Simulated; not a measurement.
The dubnium ion Db+, 104 electrons, occupied as [Rn] 5f13 6d2 7s2 7p1 (not the ground configuration).

All-electron calculation, scalar-relativistic Kohn-Sham, LDA (Slater exchange, Perdew-Wang correlation), spin-polarised, spherical densities, finite nucleus; open shells are filled with parallel spins first (spin-orbit coupling, left out, can overturn this in heavy ions); Fermi nuclear charge, rms radius 5.96 fm (estimated from 0.836 A^(1/3) + 0.57 fm). Program: a radial shooting solver on a logarithmic mesh with Libxc functionals.

Energy parts (eV):
| part | energy |
|---|---|
| total | -1072897.93 |
| kinetic | 1349833.65 |
| electron-nucleus | -2795348.67 |
| Hartree | 388509.14 |
| exchange-correlation | -15892.05 |

Orbitals (lengths in bohr, moments of r in powers of bohr; r(90%) holds 90 % of the orbital's charge):
| orbital | occ. | eigenvalue (eV) | r(90%) |
|---|---|---|---|
| 1s up | 1 | -161532.4 | 0.0208 |
| 1s down | 1 | -161532.4 | 0.0208 |
| 2s up | 1 | -31896.91 | 0.0730 |
| 2s down | 1 | -31896.84 | 0.0730 |
| 2p up | 3 | -25017.63 | 0.0743 |
| 2p down | 3 | -25017.57 | 0.0743 |
| 3s up | 1 | -8398.599 | 0.177 |
| 3s down | 1 | -8398.383 | 0.177 |
| 3p up | 3 | -6543.043 | 0.192 |
| 3p down | 3 | -6542.813 | 0.192 |
| 3d up | 5 | -5253.916 | 0.181 |
| 3d down | 5 | -5253.709 | 0.181 |
| 4s up | 1 | -2316.500 | 0.368 |
| 4s down | 1 | -2316.314 | 0.368 |
| 4p up | 3 | -1713.965 | 0.409 |
| 4p down | 3 | -1713.789 | 0.409 |
| 4d up | 5 | -1223.017 | 0.431 |
| 4d down | 5 | -1222.821 | 0.431 |
| 4f up | 7 | -742.6226 | 0.428 |
| 4f down | 7 | -742.3756 | 0.428 |
| 5s up | 1 | -570.9739 | 0.725 |
| 5s down | 1 | -570.3349 | 0.725 |
| 5p up | 3 | -373.7399 | 0.835 |
| 5p down | 3 | -372.9990 | 0.835 |
| 5d up | 5 | -200.6837 | 0.973 |
| 5d down | 5 | -199.8783 | 0.973 |
| 6s up | 1 | -101.3638 | 1.55 |
| 6s down | 1 | -100.3327 | 1.55 |
| 6p up | 3 | -52.8862 | 1.98 |
| 6p down | 3 | -51.6501 | 1.97 |
| 5f up | 7 | -42.0696 | 1.36 |
| 5f down | 6 | -41.1379 | 1.35 |
| 7s up | 1 | -16.5934 | 3.90 |
| 6d up | 2 | -15.3443 | 3.13 |
| 7s down | 1 | -15.2700 | 3.97 |
| 6d down | 0 | -13.9317 | 3.16 |
| 7p up | 1 | -8.5563 | 5.41 |
| 7p down | 0 | -7.6032 | 5.64 |

The highest occupied level is 7p up at -8.556 eV. The configuration is held as typed, so some empty levels lie below it. The electron density at the nucleus is 2.126e+07 e/bohr^3 (large components only). The spin density at the nucleus is -23.39 e/bohr^3 (1s -0.85, 2s -3.87, 3s -7.34, 4s 6.34, 5s -22.08, 6s -23.42, 7s 27.82). Spin moment in Bohr magnetons: 4. Summed over all electrons, <r^2> = 81.00 bohr^2, which gives a Langevin (diamagnetic) susceptibility term of -64.2 x 10^-6 cm^3/mol. The density falls to 0.001 e/bohr^3 at r = 4.79 bohr.

Time and hardware: the calculation behind this took 0.41 s (wall time) on one thread (processor not recorded).
